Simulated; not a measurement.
All-electron atom: neutral mendelevium in [Rn] 5f13 7s2. Calculated with a radial shooting solver on a logarithmic mesh with Libxc functionals: Dirac Kohn-Sham, BLYP, spin-unpolarised, spherical densities, finite nucleus; open shells fill j = l - 1/2 first; Fermi nuclear charge, rms radius 5.89 fm (estimated from 0.836 A^(1/3) + 0.57 fm).

Radial electron density D(r) = 4 pi r^2 rho(r):

r (bohr)  D(r) (e/bohr)
0.002112          86.01
0.002908          113.1
0.004005          140.0
0.00556           160.5
0.007656          166.4
0.01054           156.8
0.01452           144.4
0.02016           152.2
0.02776           183.6
0.03823           199.5
0.05264           174.3
0.0725            167.9
0.1006            198.2
0.1386            162.1
0.1909            131.1
0.2628            148.0
0.3649            87.60
0.5025            53.79
0.692             48.32
0.9529            29.19
1.312             15.66
1.822             6.411
2.509             2.090
3.455            0.8644
4.758            0.3652
6.605           0.08205
9.096          0.007692
12.53         0.0002292

D(r) has 4 maxima, at r = 0.00730, 0.0364, 0.104, 0.251 bohr, and minima at 0.0157, 0.0643, 0.180 bohr, inside which lie 2.13, 10.76, 30.26 electrons.

The calculation behind this needed 0.16 s of wall time on one thread (processor not recorded).
